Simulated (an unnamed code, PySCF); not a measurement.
Molecule: AlH, charge 0, multiplicity 3. 
Geometry from a B3LYP-D3(BJ)/def2-TZVP (unnamed code) optimisation:
```
Al
H 1 1.6062
```
Charge 0, spin multiplicity 3. This is the excited ³Π state (σ¹π¹); the ground state of AlH is the closed-shell singlet ¹Σ⁺. All values below are for ionisation from the triplet.

Property: vertical ionisation energy (to the doublet state of charge +1; each state is the SCF solution reached for its spin), in eV. Frozen core in correlated methods unless marked; unrestricted references for open shells; no spin-orbit coupling. No relativistic terms. Basis-set limits of correlation are two-point, X^-3; Hartree-Fock from the larger set. The bracket is a focal-point correction in the basis named.

```
level                                                        program  vertical ionisation energy (eV)  minus last row
-----------------------------------------------------------  -------  -------------------------------  --------------
r2SCAN/def2-TZVPD                                            unnamed                             6.51            0.11
BHLYP/def2-TZVPD                                             unnamed                             6.21           -0.19
MP2/def2-SVPD                                                unnamed                             6.25           -0.15
MP2/CBS(aug-cc-pV(T+d)Z,aug-cc-pV(Q+d)Z)                     unnamed                             6.33           -0.07
RI-MP2/def2-QZVPPD                                           unnamed                             6.32           -0.08
RI-MP2/CBS(def2-TZVPPD,def2-QZVPPD)                          unnamed                             6.33           -0.07
CCSD/def2-TZVPPD                                             unnamed                             6.35           -0.05
RI-MP2/CBS(def2-TZVPPD,def2-QZVPPD)+[CCSD(T)-MP2]/def2-SVPD  unnamed                             6.39           -0.01
CCSD(T)/CBS(def2-TZVPPD,def2-QZVPPD)                         unnamed                             6.41            0.01
CCSD(T)/CBS(aug-cc-pV(T+d)Z,aug-cc-pV(Q+d)Z)                 unnamed                             6.40            0.00
```

For comparison, minus the highest occupied orbital energy (PySCF): 3.47 eV at BP86/def2-TZVPD, 4.15 eV at PW6B95/def2-TZVPD, 3.48 eV at TPSS/def2-TZVPD.
